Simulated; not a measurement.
Reactions of `[BH2][GeH2][CH]=O`.

Program: an electronic-structure code. Geometries: PBE0-D4/def2-TZVP. ΔE: electronic, gas phase. CCSD(T)/CBS is the MP2 limit (def2-TZVPP, def2-QZVPP) plus CCSD(T) − MP2 in def2-TZVPP, frozen cores. This one scheme is used for every species. Double bonds are as drawn, so ΔE can hold a change between cis and trans. Functionals use def2-TZVPP. Elements past krypton have def2 core potentials. For Ge, Se, Sn outer-core shells are correlated without core-valence functions, which leaves a few kJ/mol of doubt a bond. Scalar relativity is left out up to krypton. Each species was taken in one conformer, which may not be the lowest. Close contacts that the SMILES don't draw, and that count in the energies: O···B 1.73 Å in `BC(=O)CO`.

```tsv
reaction	ωB97X-V (eV)
`[BH2][GeH2][CH]=O` + `CBN` → `[BH2][GeH2][BH]N` + `CC=O`	-0.14
`[BH2][GeH2][CH]=O` + `CC(=N)N` → `[BH2][GeH2][C](C)=N` + `NC=O`	-0.54
`[BH2][GeH2][CH]=O` + `[CH3][SnH2][SeH]` → `O=[CH][GeH2][SeH]` + `[BH2][SnH2][CH3]`	0.26
`[BH2][GeH2][CH]=O` + `C[O][AlH][Cl]` → `BC[O][AlH][Cl]` + `O=[CH][GeH3]`	-0.14
`[BH2][GeH2][CH]=O` + `NCS` → `BSCN` + `O=[CH][GeH3]`	-1.22
`[BH2][GeH2][CH]=O` + `C/C=C/Cl` → `[BH2][GeH2][Cl]` + `C/C=C/C=O`	-1.77
`[BH2][GeH2][CH]=O` + `N=C=O` → `O=[CH][GeH3]` + `BN=C=O`	-1.27
`[BH2][GeH2][CH]=O` + `CS[SiH2]O` → `BO[SiH2]SC` + `O=[CH][GeH3]`	-1.51
`[BH2][GeH2][CH]=O` + `CBF` → `BCBF` + `O=[CH][GeH3]`	-0.27
`[BH2][GeH2][CH]=O` + `NC(=O)CO` → `BC(=O)CO` + `[NH2][GeH2][CH]=O`	0.17
```

Give the CCSD(T)/CBS values in the same order. (An estimate is asked.)

The program gave: -0.15, -0.56, 0.32, -0.07, -1.19, -1.73, -1.22, -1.46, -0.22, 0.14 eV.

Largest T1 diagnostic: 0.018, for `N=C=O`.

Wall-clock times of runs on species here (4 to 13 atoms): PBE0-D4/def2-TZVPP single point (27 runs), 0.3 to 7.5 s each on 2 to 4 threads, plus one NVIDIA H100 GPU for one of the runs; PBE0-D4/def2-TZVP vibrational analysis (21 runs), 7 s to 3.2 min each on 2 to 4 threads. They ran on various AMD EPYC, Arm Neoverse and Intel Xeon processors (where recorded). Some hosts and some GPUs were shared, so the times are rough. The program was a development build.
